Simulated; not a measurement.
Species: Rg I. Configuration: [Hg] 5f14 6p5.5 6d10 7s1 7p0.5 (fractional occupations, a model configuration).

Method: scalar-relativistic Kohn-Sham, PBE, spin-polarised, spherical densities, point nucleus; open shells are filled with parallel spins first (spin-orbit coupling, left out, can overturn this in heavy ions); computed with a radial shooting solver on a logarithmic mesh with Libxc functionals.

Energy parts (eV):
| part | energy |
|---|---|
| total | -1249629.12 |
| kinetic | 1671044.75 |
| electron-nucleus | -3347759.41 |
| Hartree | 445393.58 |
| exchange-correlation | -18308.04 |

Orbitals (lengths in bohr, moments of r in powers of bohr):
orbital  occ.  eigenvalue (eV)      <r^2>       <r>
1s up       1        -188954.6  0.0001430  0.009892
1s down     1        -188954.6  0.0001430  0.009892
2s up       1        -38304.91   0.002086   0.04162
2s down     1        -38304.87   0.002086   0.04162
2p up       3        -28728.02   0.002181   0.04206
2p down     3        -28727.98   0.002181   0.04206
3s up       1        -10228.55    0.01361    0.1088
3s down     1        -10228.52    0.01361    0.1088
3p up       3        -7676.343    0.01640    0.1187
3p down     3        -7676.309    0.01640    0.1187
3d up       5        -6144.573    0.01400    0.1095
3d down     5        -6144.540    0.01400    0.1095
4s up       1        -2901.941    0.06091    0.2322
4s down     1        -2901.892    0.06091    0.2322
4p up       3        -2078.422    0.07746    0.2612
4p down     3        -2078.370    0.07746    0.2612
4d up       5        -1495.450    0.08358    0.2698
4d down     5        -1495.394    0.08358    0.2698
4f up       7        -949.9867    0.07579    0.2564
4f down     7        -949.9337    0.07579    0.2564
5s up       1        -742.8469     0.2361    0.4595
5s down     1        -742.7502     0.2361    0.4595
5p up       3        -470.6276     0.3189    0.5332
5p down     3        -470.5380     0.3189    0.5332
5d up       5        -259.6075     0.4113    0.6027
5d down     5        -259.4892     0.4111    0.6026
5f up       7         -66.4006     0.6200    0.7294
5f down     7         -66.1953     0.6188    0.7288
6s up       1        -130.6994     0.9952    0.9452
6s down     1        -130.3137     0.9943    0.9447
6p up       3         -59.0665      1.600     1.195
6p down   2.5         -58.5849      1.596     1.193
6d up       5          -8.6990      3.834     1.807
6d down     5          -8.0226      3.794     1.797
7s up       1         -10.2679      6.999     2.484
7s down     0          -9.4203      7.035     2.488
7p up     0.5          -1.7252      25.00     4.577

The highest occupied level is 7p up at -1.725 eV. The configuration is held as typed, so some empty levels lie below it. Spin moment in Bohr magnetons: 2. Summed over all electrons, <r^2> = 86.36 bohr^2, which gives a Langevin (diamagnetic) susceptibility term of -68.4 x 10^-6 cm^3/mol. The density falls to 0.001 e/bohr^3 at r = 4.47 bohr.

The run behind this took 0.41 s of wall time on one thread of Arm Neoverse V2. The host was shared with other jobs, which can slow a run.
